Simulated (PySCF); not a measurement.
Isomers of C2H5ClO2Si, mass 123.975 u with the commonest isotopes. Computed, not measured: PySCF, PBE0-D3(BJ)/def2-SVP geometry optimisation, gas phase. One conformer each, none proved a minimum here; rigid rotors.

Question: Order these by radius of gyration √(Σ m r²/M), largest first.
A. `[OH:1][Si@@H:2]1[O:3][CH2:4][C@@H:5]1[Cl:6]` with H–O1–Si2–O3 66°
B. `[OH:1][Si@@H:2]1[O:3][CH2:4][C@H:5]1[Cl:6]` with H–O1–Si2–O3 42°
C. `[OH:1][SiH2:2][O:3]/[CH:4]=[CH:5]/[Cl:6]` with H–O1–Si2–O3 -66°, O1–Si2–O3–C4 92°, Si2–O3–C4–C5 -164°
D. `[CH3:1][Si@@H:2]([Cl:3])[O:4][CH:5]=[O:6]` with C1–Si2–O4–C5 68°, Si2–O4–C5–O6 -2°

Answer: C (2.426 Å), D (1.908 Å), B (1.845 Å), A (1.719 Å).

Question: Order these by rotational constant A, largest first.
A. `[CH3:1][Si@@H:2]([Cl:3])[O:4][CH:5]=[O:6]` with C1–Si2–O4–C5 68°, Si2–O4–C5–O6 -2°
B. `[OH:1][Si@@H:2]1[O:3][CH2:4][C@H:5]1[Cl:6]` with H–O1–Si2–O3 42°
C. `[OH:1][SiH2:2][O:3]/[CH:4]=[CH:5]/[Cl:6]` with H–O1–Si2–O3 -66°, O1–Si2–O3–C4 92°, Si2–O3–C4–C5 -164°
D. `[OH:1][Si@@H:2]1[O:3][CH2:4][C@@H:5]1[Cl:6]` with H–O1–Si2–O3 66°

Answer: C (9344 MHz), A (4571 MHz), B (4222 MHz), D (3352 MHz).

Question: Order these by dipole moment, largest first.
A. `[CH3:1][Si@@H:2]([Cl:3])[O:4][CH:5]=[O:6]` with C1–Si2–O4–C5 68°, Si2–O4–C5–O6 -2°
B. `[OH:1][Si@@H:2]1[O:3][CH2:4][C@@H:5]1[Cl:6]` with H–O1–Si2–O3 66°
C. `[OH:1][Si@@H:2]1[O:3][CH2:4][C@H:5]1[Cl:6]` with H–O1–Si2–O3 42°

Answer: C (2.27 D), B (1.65 D), A (0.86 D).

```tsv
SMILES	point group	Ia (u·Å²)	Ib (u·Å²)	Ic (u·Å²)	κ	μa (D)	μb (D)	μc (D)
O[Si@@H]1OC[C@H]1Cl	C1	119.69	324.02	400.17	-0.80	0.58	0.37	2.17
O[Si@@H]1OC[C@@H]1Cl	C1	150.79	240.80	341.32	-0.34	1.01	0.81	1.02
C[Si@@H](Cl)OC=O	C1	110.56	358.39	433.99	-0.86	0.02	0.56	0.65
O[SiH2]O/C=C/Cl	C1	54.09	693.00	712.19	-1.00	1.12	0.87	1.06
```

Run times: 4 timed runs behind this (PBE0-D3(BJ)/def2-SVP geometry optimisation; inputs of 11 atoms) took 20 s to 2.2 min of wall time each, on one thread of Intel Xeon 6975P-C or Intel Xeon Platinum 8488C. The hosts were shared, so the times are rough.
